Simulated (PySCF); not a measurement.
## Substituent chemical shifts

Parent skeleton `[OH:1][SiH2:2][OH:3]`; one hydrogen on atom 2 is replaced by X. Hydrogens on one atom are averaged.

Level of theory: shieldings: GIAO PBE0/pcSseg-1, PBE0-D3(BJ)/def2-SVP structure, in PySCF 2.14.0 with density-fitted response routines (single conformer, no solvent, relativity neglected, fast rotation and ring inversion assumed for equivalent nuclei).

Chemical shifts δ = σref − σ; H2O for ¹⁷O (σref 334.56); TMS for ²⁹Si (σref 351.99), ¹H (σref 31.27), all at this level.

Parent (X = H): O1/O3 63.6, Si2 -24.3, H(Si2) 4.73 ppm. Effects are Δδ = δ(X) − δ(H), positive for deshielding.

(1) Give Δδ (ppm) for X = PH2, CH2Cl, NHCH3, OCHO, vinyl, ethynyl.

(2) Which position responds most, and to which substituents?

## Answers

(1) 
| X | SMILES | O1/O3 | Si2 | H(Si2) |
| --- | --- | --- | --- | --- |
| PH2 | O[SiH](O)P | +4.8 | +25.7 | +1.19 |
| CH2Cl | O[SiH](O)CCl | -16.2 | +1.4 | +0.22 |
| NHCH3 | CN[SiH](O)O | -7.9 | -6.1 | -0.19 |
| OCHO | O=CO[SiH](O)O | +8.5 | -18.3 | -0.15 |
| vinyl | C=C[SiH](O)O | -13.2 | -1.6 | +0.42 |
| ethynyl | C#C[SiH](O)O | +8.1 | -24.0 | -0.33 |

(2) Si2: from -24.0 ppm with ethynyl to +25.7 ppm with PH2.

Experimental scales use liquid or dissolved standards, which lie at an offset from isolated H2O (liquid H2O: subtract about 36 ppm).

Timing: 7 timed runs behind this (PBE0/pcSseg-1 NMR shielding; inputs of 7 to 12 atoms) took 2.9 to 17 s of wall time each (median 8.7 s), on one thread (processor not recorded).
